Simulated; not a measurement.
All-electron atom: Lu2+ in [Xe] 4f14 6s0.75 6p0.25 (fractional occupations, a model configuration).

Calculated with a radial shooting solver on a logarithmic mesh with Libxc functionals: Dirac Kohn-Sham, BP86, spin-unpolarised, spherical densities, point nucleus; open shells fill j = l - 1/2 first.

Energy parts (eV):
total: -396801.85
kinetic: 442426.61
electron-nucleus: -985636.99
Hartree: 154668.90
exchange-correlation: -8260.37

Orbitals (lengths in bohr, moments of r in powers of bohr; <r^-3> diverges for s and p1/2):
| orbital | occ. | eigenvalue (eV) | <r^2> | <r^-3> | <1/r> | <r> |
|---|---|---|---|---|---|---|
| 1s1/2 | 2 | -63190.57 | 0.0005119 | - | 82.26 | 0.01932 |
| 2s1/2 | 2 | -10764.11 | 0.007858 | - | 19.90 | 0.08122 |
| 2p1/2 | 2 | -10274.10 | 0.005640 | - | 19.86 | 0.06740 |
| 2p3/2 | 4 | -9156.061 | 0.006849 | 14150 | 16.96 | 0.07501 |
| 3s1/2 | 2 | -2452.929 | 0.05157 | - | 7.294 | 0.2121 |
| 3p1/2 | 2 | -2236.306 | 0.04752 | - | 7.209 | 0.2020 |
| 3p3/2 | 4 | -1997.847 | 0.05423 | 3145 | 6.463 | 0.2162 |
| 3d3/2 | 4 | -1630.419 | 0.04236 | 539.8 | 6.353 | 0.1898 |
| 3d5/2 | 6 | -1578.371 | 0.04421 | 465.6 | 6.173 | 0.1942 |
| 4s1/2 | 2 | -502.3961 | 0.2581 | - | 3.054 | 0.4778 |
| 4p1/2 | 2 | -414.2238 | 0.2681 | - | 2.943 | 0.4850 |
| 4p3/2 | 4 | -359.9753 | 0.3052 | 715.3 | 2.683 | 0.5177 |
| 4d3/2 | 4 | -215.1150 | 0.3401 | 106.0 | 2.462 | 0.5410 |
| 4d5/2 | 6 | -205.2168 | 0.3547 | 89.61 | 2.398 | 0.5526 |
| 5s1/2 | 2 | -78.6937 | 1.536 | - | 1.145 | 1.168 |
| 5p1/2 | 2 | -54.2089 | 1.933 | - | 1.013 | 1.305 |
| 5p3/2 | 4 | -47.1893 | 2.263 | 90.67 | 0.9236 | 1.411 |
| 4f5/2 | 6 | -28.1348 | 0.6655 | 14.33 | 1.848 | 0.7114 |
| 4f7/2 | 8 | -26.6080 | 0.6970 | 13.62 | 1.817 | 0.7262 |
| 6s1/2 | 0.75 | -17.9354 | 10.40 | - | 0.4157 | 3.050 |
| 5d3/2 | 0 | -17.4644 | 5.393 | 5.729 | 0.6010 | 2.142 |
| 5d5/2 | 0 | -16.9471 | 5.689 | 4.728 | 0.5834 | 2.200 |
| 6p1/2 | 0.25 | -13.1654 | 14.60 | - | 0.3489 | 3.613 |
| 6p3/2 | 0 | -12.3074 | 16.33 | 11.53 | 0.3292 | 3.823 |
| 7s1/2 | 0 | -7.2418 | 44.55 | - | 0.2065 | 6.312 |

The highest occupied level is 6p1/2 at -13.165 eV. The configuration is held as typed, so some empty levels lie below it. Summed over all electrons, <r^2> = 43.67 bohr^2, which gives a Langevin (diamagnetic) susceptibility term of -34.6 x 10^-6 cm^3/mol.

The calculation behind this took 0.21 s of wall time on one thread (processor not recorded).
